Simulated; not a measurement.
Reaction (ligand exchange at a B–C bond): `CC(C)BCl` + `O[SiH2][SiH3]` → `[SiH3][SiH2]OBCl` + `CCC`

Calculated with an electronic-structure code (gas phase, PBE0-D4/def2-TZVP geometries, no zero-point term in ΔE). CBS: MP2 limit from def2 TZ/QZ plus the TZ coupled-cluster correction, frozen cores. DFT in def2-TZVPP. B3LYP here is the variant with VWN-RPA as its local correlation; programs differ in this. Each species was taken in one conformer, which may not be the lowest.

`CC(C)BCl`:

Z-matrix (Å, degrees):
```
C
C 1 1.522
H 1 1.094 2 111.0
H 1 1.092 2 111.9 3 120.8
H 1 1.094 2 110.9 3 -119.5
C 2 1.534 1 111.8 3 56.2
B 2 1.558 1 116.9 3 -175.3
H 2 1.106 1 108.4 3 -60.7
H 6 1.092 2 111.9 1 -177.4
H 6 1.093 2 110.7 1 -56.8
H 6 1.094 2 110.9 1 62.3
Cl 7 1.750 2 122.8 1 4.8
H 7 1.195 2 121.5 1 -176.2
```

`O[SiH2][SiH3]`:

Cartesian coordinates in Å:
```
O -1.818 0.189 0.974
Si -0.337 -0.530 0.811
Si 0.826 0.237 -1.078
H -1.842 1.143 1.052
H 0.513 -0.299 2.016
H -0.613 -1.984 0.701
H 2.169 -0.402 -1.144
H 1.015 1.714 -0.999
H 0.087 -0.069 -2.333
```

`[SiH3][SiH2]OBCl`:

```xyz
11

Si    1.618   -0.617    0.319
Si   -0.078    0.928    0.807
O    -1.433    0.699   -0.140
B    -1.721   -0.179   -1.105
Cl   -3.289   -0.109   -1.891
H     2.769   -0.325    1.217
H     1.154   -2.008    0.564
H     2.062   -0.490   -1.094
H     0.385    2.318    0.568
H    -0.516    0.806    2.221
H    -0.952   -1.023   -1.465
```

`CCC`:

Cartesian coordinates in Å:
```
C 1.039 -0.652 0.382
C -0.098 0.349 0.496
C -0.967 0.394 -0.750
H 1.694 -0.409 -0.459
H 0.657 -1.664 0.217
H 1.652 -0.671 1.286
H -0.718 0.101 1.365
H 0.311 1.346 0.693
H -1.778 1.118 -0.650
H -1.415 -0.583 -0.951
H -0.378 0.672 -1.629
```

CCSD(T)/CBS gives -1.44 eV.

(1) Another level gave -1.49 eV. Which?
A. SCS-MP2/def2-TZVPP
B. B3LYP/def2-TZVPP
C. HF/def2-TZVPP
D. PBE/def2-TZVPP

Largest T1 diagnostic among the species: 0.013.

Results:

(1) A. SCS-MP2/def2-TZVPP -1.49, B3LYP -1.55, PBE -1.43, HF/def2-TZVPP -1.64 eV.

In def2-TZVPP, CCSD(T) changes the Hartree–Fock value by +0.17 eV (the triples alone add +0.02 eV) and MP2 changes it by +0.18 eV.

CCSD(T)/CBS has its own doubt, a few kJ/mol and more with outer-core shells, so smaller differences from it don't rank the levels.

Wall times of runs on species here (9 to 13 atoms): PBE0-D4/def2-TZVPP single point (4 runs), 2.3 to 3.8 s each on 2 to 4 threads; PBE0-D4/def2-TZVP relaxation (4 runs), 12 to 49 s each on 2 to 4 threads; CCSD(T)/def2-TZVPP single point (4 runs), 2.4 s to 3.3 min each on 2 to 4 threads, plus one NVIDIA H100 GPU for one of the runs; PBE0-D4/def2-TZVP vibrational analysis (3 runs), 80 s to 3.2 min each on 2 to 4 threads. They ran on various AMD EPYC, Arm Neoverse and Intel Xeon processors (where recorded). Some hosts and some GPUs were shared, and the program was a development build.
